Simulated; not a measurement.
Ni5+, 23 electrons, occupied as [Ar] 3d5 (the NIST ground configuration). All-electron calculation, scalar-relativistic Kohn-Sham, r2SCAN, spin-polarised, spherical densities, finite nucleus; open shells are filled with parallel spins first; meta-GGA in the generalised Kohn-Sham scheme; Fermi nuclear charge, rms radius 3.7757 fm. Program: a radial shooting solver on a logarithmic mesh with Libxc functionals.

X-ray form factor f0, the Fourier transform of the density (f0(0) = 23):

sin(theta)/lambda (1/angstrom)  f0 (electrons)
0.05                                    22.829
0.1                                     22.331
0.15                                    21.541
0.2                                     20.517
0.25                                    19.323
0.3                                     18.029
0.4                                     15.388
0.5                                     12.980
0.6                                     10.997
0.8                                      8.360
1                                        6.960
1.25                                     5.948
1.5                                      5.144
2                                        3.664

Timing: the run behind this took 0.17 s on one thread (processor not recorded).
